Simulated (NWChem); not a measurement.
```tsv
	SMILES	formula	geometry optimised at
A	CO/C=N/[SiH3]	C2H7NOSi	PBE0/def2-SVP
B	S[SiH](S)S	SiH4S3	PBE-D3(BJ)/def2-SVP
C	[SiH2]([Si@@H](N)O)F	Si2NH6OF	PBE0/def2-SVP
D	C=CBN	C2H6BN	B3LYP/6-31G* (spherical d)
```

Problem. Rank by dipole moment, lowest first, as NWChem gives it at N12/6-31G*. Flexible species stand in one conformer each, which need not be the lowest.

Solution. A (1.03 D), D (1.77 D), C (2.08 D), B (2.57 D)
